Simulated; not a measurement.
Consider the redistribution: `[NH2][In]([NH2])[SH]` + `C[CH2][GaH][CH3]` → `C[CH2][In]([NH2])[SH]` + `[CH3][GaH][NH2]`.

Program: an electronic-structure code. Geometries: PBE0-D4/def2-TZVP. ΔE: electronic, gas phase. CBS: MP2 limit from def2 TZ/QZ plus the TZ coupled-cluster correction, frozen cores. DFT in def2-TZVPP. B3LYP here is the variant with VWN-RPA as its local correlation; programs differ in this. Elements past krypton have def2 core potentials. For Ga, In outer-core shells are correlated without core-valence functions, which leaves a few kJ/mol of doubt a bond. Scalar relativity is left out up to krypton. One conformer a species, not always the lowest.

`[NH2][In]([NH2])[SH]`:

Z-matrix (Å, degrees):
```
N
In 1 2.022
H 1 1.011 2 116.0
H 1 1.010 2 116.2 3 -129.4
N 2 2.019 1 120.8 3 -25.4
S 2 2.384 1 120.5 3 154.7
H 5 1.010 2 116.3 1 -156.4
H 5 1.010 2 116.4 1 -26.3
H 6 1.343 2 93.5 1 -1.8
```

`C[CH2][GaH][CH3]`:

Cartesian coordinates in Å:
```
C -0.740 -1.011 1.260
C 0.052 0.288 1.352
Ga 0.674 1.040 -0.369
C 0.290 0.156 -2.089
H -0.155 -1.809 0.794
H -1.053 -1.373 2.244
H -1.645 -0.891 0.658
H -0.536 1.067 1.852
H 0.937 0.159 1.987
H 1.502 2.387 -0.369
H -0.289 -0.761 -1.973
H 1.225 -0.087 -2.603
H -0.261 0.835 -2.746
```

`C[CH2][In]([NH2])[SH]`:

```xyz
13

C    -0.353    1.818   -1.239
C    -0.799    0.378   -1.027
In    0.252   -0.614    0.567
N     0.143   -2.558    1.099
S     1.913    0.622    1.787
H     0.709    1.884   -1.486
H    -0.512    2.430   -0.348
H    -0.907    2.289   -2.058
H    -0.648   -0.222   -1.928
H    -1.866    0.323   -0.795
H    -0.685   -3.089    0.872
H     0.488   -2.838    2.004
H     2.264   -0.424    2.552
```

`[CH3][GaH][NH2]`:

Z-matrix (Å, degrees):
```
C
Ga 1 1.962
H 1 1.093 2 110.5
H 1 1.093 2 110.4 3 118.4
H 1 1.091 2 111.7 3 -120.8
N 2 1.819 1 118.1 3 121.0
H 2 1.566 1 126.4 3 -59.0
H 6 1.006 2 124.0 1 -180.0
H 6 1.006 2 124.3 1 -0.0
```

```tsv
level	ΔE (kcal/mol)	difference from CCSD(T)/CBS
PBE-D4	-11.7	0.0
r2SCAN-D4	-12.1	-0.4
PBE0-D4	-11.4	0.3
B3LYP-D4	-11.9	-0.2
ωB97X-V	-11.3	0.4
ωB97M-V	-11.4	0.3
B2PLYP	-12.0	-0.3
PBE	-11.7	0.0
r2SCAN	-12.1	-0.4
PBE0	-11.4	0.3
B3LYP	-11.8	-0.1
HF/def2-TZVPP	-10.9	0.8
MP2/def2-TZVPP	-12.4	-0.7
SCS-MP2/def2-TZVPP	-12.0	-0.3
CCSD/def2-TZVPP	-11.8	-0.1
CCSD(T)/def2-TZVPP	-11.9	-0.2
HF/def2-QZVPP	-11.1	0.6
MP2/def2-QZVPP	-12.3	-0.6
SCS-MP2/def2-QZVPP	-12.0	-0.3
HF/CBS(def2)	-11.1	0.6
MP2/CBS(def2)	-12.2	-0.5
CCSD/CBS(def2)	-11.5	0.2
CCSD(T)/CBS	-11.7	0
```

Largest T1 diagnostic among the species: 0.014.

In def2-TZVPP, CCSD(T) changes the Hartree–Fock value by −1.0 kcal/mol (the triples alone add −0.1 kcal/mol) and MP2 changes it by −1.5 kcal/mol.

CCSD(T)/CBS has its own doubt, a few kJ/mol and more with outer-core shells, so smaller differences from it don't rank the levels.

Wall-clock times of runs on species here (9 to 13 atoms): PBE-D4/def2-TZVPP single point (4 runs), 1.6 to 4.4 s each on 2 to 4 threads, plus one NVIDIA H100 GPU for one of the runs; B3LYP-D4/def2-TZVPP single point (4 runs), 3.2 to 6 s each on 2 to 4 threads, plus one NVIDIA H100 GPU for one of the runs; wB97X-V/def2-TZVPP single point (4 runs), 5.5 to 9.5 s each on 2 to 4 threads, plus one NVIDIA H100 GPU for one of the runs; wB97M-V/def2-TZVPP single point (4 runs), 7 to 14 s each on 2 to 4 threads, plus one NVIDIA H100 GPU for one of the runs; PBE0-D4/def2-TZVP relaxation (4 runs), 22 to 70 s each on 2 to 4 threads, plus one NVIDIA H100 GPU for one of the runs; PBE0-D4/def2-TZVP vibrational analysis (3 runs), 1.7 to 2.6 min each on 2 to 4 threads. The processor was AMD EPYC 7R13 (where recorded). Some hosts and some GPUs were shared, and the program was a development build.
